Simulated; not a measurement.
The chlorine ion Cl+, configuration [Ne] 3s2 3p2 4f2 (not the ground configuration).

Calculated with a radial shooting solver on a logarithmic mesh with Libxc functionals: scalar-relativistic Kohn-Sham, PBE, spin-polarised, spherical densities, finite nucleus; open shells are filled with parallel spins first; Fermi nuclear charge, rms radius 3.3654 fm.

Energy parts (hartree):
total: -459.11465
kinetic: 461.27323
electron-nucleus: -1077.68005
Hartree: 184.36404
exchange-correlation: -27.07187

Orbitals (lengths in bohr, moments of r in powers of bohr; r(max) is where P^2 peaks):
1s up: occ. 1; eigenvalue (hartree) -102.4673; r(max) 0.05947
1s down: occ. 1; eigenvalue (hartree) -102.4511; r(max) 0.05946
2s up: occ. 1; eigenvalue (hartree) -10.58539; r(max) 0.3613
2s down: occ. 1; eigenvalue (hartree) -10.56954; r(max) 0.3615
2p up: occ. 3; eigenvalue (hartree) -8.35078; r(max) 0.3010
2p down: occ. 3; eigenvalue (hartree) -8.32875; r(max) 0.3014
3s up: occ. 1; eigenvalue (hartree) -1.85850; r(max) 1.229
3s down: occ. 1; eigenvalue (hartree) -1.73883; r(max) 1.223
3p up: occ. 2; eigenvalue (hartree) -1.35163; r(max) 1.309
3p down: occ. 0; eigenvalue (hartree) -1.23582; r(max) 1.307
4f up: occ. 2; eigenvalue (hartree) -0.12356; r(max) 5.783

The highest occupied level is 4f up at -3.362 eV. The configuration is held as typed, so some empty levels lie below it. The electron density at the nucleus is 3613 e/bohr^3 (large components only). The density falls to 0.001 e/bohr^3 at r = 5.47 bohr.

Cost: the run behind this took 0.19 s of wall time on one thread (processor not recorded).
